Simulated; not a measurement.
`F[SiH2]C1(F)CO1`, one more setting.

```yaml
crystal:
  periodic: [false, false, false]
  atoms:
    - {symbol: F, position_ang: [-1.133244, -0.996061, 1.586270]}
    - {symbol: Si, position_ang: [0.126517, -1.311993, 0.656764]}
    - {symbol: C, position_ang: [0.295656, 0.152166, -0.518844]}
    - {symbol: F, position_ang: [1.467172, 0.110958, -1.225091]}
    - {symbol: C, position_ang: [-0.311272, 1.467965, -0.339783]}
    - {symbol: O, position_ang: [-0.805967, 0.512368, -1.281943]}
    - {symbol: H, position_ang: [1.332712, -1.420117, 1.506529]}
    - {symbol: H, position_ang: [-0.130705, -2.553777, -0.104055]}
    - {symbol: H, position_ang: [0.203933, 2.315345, -0.782515]}
    - {symbol: H, position_ang: [-0.961804, 1.671947, 0.505669]}
basis:
  gaussian: {orbitals: aug-cc-pVTZ}
magnetization: {spin_polarized: true, initial_magnetization: 2}
hamiltonian: {xc: {name: wB97X}}
output: {forces: true}
```

```sh
$ dft run in.yaml --threads 4 --pin off --events-out ev --progress --plain --max-ram 10444MiB
```

It prints (some lines left out):

```
Functional definition: wB97X
1618 factors; their error is unknown
515 factors; integrals over basis functions are off by at most 1.4e-5 eV
mean field evaluation 1: about -17488.3563 eV, gradient 3.4e1 eV
mean field evaluation 2: about -17487.2830 eV, gradient 4.2e1 eV
mean field evaluation 4: about -17492.2690 eV, gradient 3.1e0 eV
mean field evaluation 8: about -17492.3694 eV, gradient 2.2e-1 eV
mean field evaluation 16: about -17492.3800 eV, gradient 2.5e-2 eV
mean field evaluation 32: about -17492.3801 eV, gradient 3.2e-4 eV
mean field -17492.38008290 eV, -642.8331112854 hartree, gradient 3.7e-5 eV, S^2 2.005987; 6 other end points of the search recorded, 0 dependent functions left out
reference -17492.38007553 eV, -642.8331110145 hartree; 29, 27 occupied and 343, 345 virtual orbitals, 1618 factors
Total energy: -17492.38007553 eV, -642.8331110145 hartree
Atom 0 at    -1.133244    -0.996061     1.586270 Å, force    -1.291765     0.522171     0.725524 eV/Å
Atom 1 at     0.126517    -1.311993     0.656764 Å, force     1.644462    -2.573288     0.752200 eV/Å
Atom 2 at     0.295656     0.152166    -0.518844 Å, force    -0.695548     0.065894    -1.892049 eV/Å
Atom 3 at     1.467172     0.110958    -1.225091 Å, force    -0.133657     0.241449    -0.057745 eV/Å
Atom 4 at    -0.311272     1.467965    -0.339783 Å, force    -0.360409     1.666841     0.935402 eV/Å
Atom 5 at    -0.805967     0.512368    -1.281943 Å, force     1.488494    -0.564341    -0.026557 eV/Å
Atom 6 at     1.332712    -1.420117     1.506529 Å, force    -0.073583     0.496428    -0.001984 eV/Å
Atom 7 at    -0.130705    -2.553777    -0.104055 Å, force    -0.523159     0.238947    -0.231079 eV/Å
Atom 8 at     0.203933     2.315345    -0.782515 Å, force    -0.392068     0.193327    -0.336121 eV/Å
Atom 9 at    -0.961804     1.671947     0.505669 Å, force     0.337232    -0.287429     0.132409 eV/Å
Dipole moment:    -0.082386     0.913508    -0.210928 e Å
```

Run time 71 s (4 threads of an Intel Xeon Platinum 8559C on a shared host); peak host memory 2.9 GiB.
